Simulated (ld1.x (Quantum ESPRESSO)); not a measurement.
# LDA (PZ) TM dataset for H, scalar-relativistic all-electron reference.

Input for ld1.x (Quantum ESPRESSO) 7.5:

```
&input
   title='H', zed=1., rel=1, dft='PZ', iswitch=3,
   config='1s1 2p-2',
   nld=2, rlderiv=1.05, eminld=-2.0, emaxld=5.0, deld=0.02
 /
 &inputp
   pseudotype=2, tm=.true., lloc=1,
   nlcc=.false.,
   file_pseudopw='H.UPF', file_wfcaegen='ae.wfc', file_wfcncgen='nc.wfc', file_beta='beta', file_chi='chi'
 /
2
1S  1  0   1.00   0.00  0.95  0.95  0.0
2P  2  1  -2.00  -0.05  0.95  0.95  0.0
 &test
   configts(1)='1s1'
 /
```

Command:

```bash
ld1.x < H.in > H.out
```

The program printed (shortened: banner, matrices, multipoles, cross overlaps and the repeated all-electron block are left out):

```
Program LD1 v.7.5
     --------------------------- All-electron run ----------------------------

     H
     scalar relativistic calculation

     atomic number is  1.00
     dft =PZ   lsd =0 sic =0 latt =0  beta=0.20 tr2=1.0E-14
     Exchange-correlation= PZ
                           (   1   1   0   0   0   0   0)
     mesh = 929 r(mesh) =  99.48432 a.u. xmin = -7.00 dx = 0.01250
     1 Ry =  13.60569312 eV, c = 137.03599908

     n l     nl                  e(Ry)          e(Ha)          e(eV)
     1 0     1S 1( 1.00)        -0.4673        -0.2337        -6.3583

     final scf error:  5.8E-15 reached in  16 iterations

     Etot =      -0.891795 Ry,      -0.445897 Ha,     -12.133489 eV

     Ekin =       0.849687 Ry,       0.424844 Ha,      11.560585 eV
     Encl =      -1.841622 Ry,      -0.920811 Ha,     -25.056546 eV
     Eh   =       0.565570 Ry,       0.282785 Ha,       7.694965 eV
     Exc  =      -0.465430 Ry,      -0.232715 Ha,      -6.332492 eV

     normalization and overlap integrals

     s(1S/1S) =  1.000000  <r> =   1.6733  <r2> =    3.8158  r(max) =   1.0513

     ------------------------ End of All-electron run ------------------------

     --------------------- Generating NC pseudopotential ---------------------

      Generating local pot.: lloc=1, matching radius rcloc =   0.9500

      Wfc   1S  rcut= 0.951  Using Troullier-Martins method

     ------------------- End of pseudopotential generation -------------------

     Computing logarithmic derivative in   1.04474
     Computing logarithmic derivative in   1.04474
     Computing the partial wave expansion
     R is outside the sphere for l=    0 j= 0.00
       no projector for channel:   1

     ---------------------- Testing the pseudopotential ----------------------

     H
     scalar relativistic calculation

     atomic number is  1.00   valence charge is  1.00
     dft =PZ   lsd =0 sic =0 latt =0  beta=0.20 tr2=1.0E-14
     mesh = 929 r(mesh) =  99.48432 xmin = -7.00 dx = 0.01250

     n l     nl             e AE (Ry)        e PS (Ry)    De AE-PS (Ry)
     1 0     1S   1( 1.00)       -0.46733       -0.46733        0.00000

     eps = 5.2E-18  iter =  4

     Etot =      -0.891795 Ry,      -0.445897 Ha,     -12.133489 eV
     Etotps =    -0.891612 Ry,      -0.445806 Ha,     -12.131000 eV

     Ekin =       0.836283 Ry,       0.418142 Ha,      11.378214 eV
     Encl =      -1.742864 Ry,      -0.871432 Ha,     -23.712873 eV
     Ehrt =       0.565242 Ry,       0.282621 Ha,       7.690505 eV
     Ecxc =      -0.464990 Ry,      -0.232495 Ha,      -6.326506 eV
     Epseu=      -0.085283 Ry,      -0.042642 Ha,      -1.160340 eV

     ---------------------- End of pseudopotential test ----------------------
```

Generation and configuration tests took about 1.2 s on one core of a shared server CPU.
